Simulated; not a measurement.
`B[SiH](Cl)[SnH3]` + `FC([SiH3])S` → `BSC(F)[SiH3]` + `Cl[SiH2][SnH3]` at 400 K and 1 bar (cleavage of the B–Si bond).

Isolated molecules relaxed with PBE0-D4/def2-TZVP; ΔE leaves out vibrations. CCSD(T)/CBS is the MP2 limit (def2-TZVPP, def2-QZVPP) plus CCSD(T) − MP2 in def2-TZVPP, frozen cores. Elements past krypton have def2 core potentials. For Sn outer-core shells are correlated without core-valence functions, which leaves a few kJ/mol of doubt a bond. Each species was taken in one conformer, which may not be the lowest.

```csv
species,CCSD(T)/CBS energy (Eh),H − E (kJ/mol),S (J/(mol·K))
`B[SiH](Cl)[SnH3]`,-991.28328,172.9,428.7
`FC([SiH3])S`,-827.68200,171.0,353.7
`BSC(F)[SiH3]`,-853.08988,212.0,398.2
`Cl[SiH2][SnH3]`,-965.91563,132.4,381.8
```

H − E and S are ideal-gas, rigid-rotor, harmonic terms from PBE0-D4/def2-TZVP, for one conformer and one mirror image of each species. 1 Eh = 2625.50 kJ/mol, R = 8.31446 J/(mol·K).

Task: By hand: ΔE, ΔH, ΔS and ΔG.

Result: ΔE = (-853.08988) + (-965.91563) − (-991.28328) − (-827.68200) = -0.04023 Eh = -105.6 kJ/mol. Δ(H − E) = 212.0 + 132.4 − 172.9 − 171.0 = 0.5, so ΔH = -105.1 kJ/mol. ΔS = 398.2 + 381.8 − 428.7 − 353.7 = -2.4 J/(mol·K). ΔG = -105.1 − 400 × (-2.4)/1000 = -104.1 kJ/mol.

Task: By hand: the equilibrium constant, and the temperature at which ΔG would vanish if ΔH and ΔS stayed fixed.

Result: log₁₀ K = −ΔG/(RT ln 10) = 13.6. ΔG = 0 at ΔH/ΔS = 43792 K, far beyond where these terms or the molecules hold.

The number of gas molecules stays the same, so ΔS is small and ΔH decides. A doubt of 5 kJ/mol in ΔE shifts log₁₀ K by 0.7 here. Other conformers and mirror images would add mixing entropy, several J/(mol·K) or more a flexible species. Modes under 60 cm⁻¹, often nearly free rotors, make the harmonic entropy too high. These are equilibria of isolated gas molecules and say nothing of rates. Largest T1 diagnostic: 0.014 (customary marks: 0.02 for closed shells, 0.045 for open ones).

Wall-clock times of runs on species here (8 to 11 atoms): PBE0-D4/def2-TZVPP single point (4 runs), 2.8 to 3.8 s each; MP2/def2-QZVPP single point (4 runs), 16 to 23 s each; PBE0-D4/def2-TZVP relaxation (4 runs), 28 s to 3 min each; CCSD(T)/def2-TZVPP single point (4 runs), 95 s to 2.5 min each; PBE0-D4/def2-TZVP vibrational analysis (4 runs), 2 to 2.7 min each. They ran on 2 to 4 threads of Arm Neoverse V1 or Arm Neoverse V2 (where recorded). Some hosts were shared, and the program was a development build.
